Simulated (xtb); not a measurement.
xtb input:

```bash
xtb mol.xyz --gfn 1 --sp --chrg 0 --uhf 3
```
mol.xyz:
```
1

Ta     0.00000000     0.00000000     0.00000000
```

Problem. Which total energy does the run end on?

Solution. -1.69185 Eh (GFN1-xTB). The run ends in a 5d⁵6s⁰ configuration, with the five electrons spread evenly over the five d orbitals; the real Ta atom's ground configuration is 5d³6s².
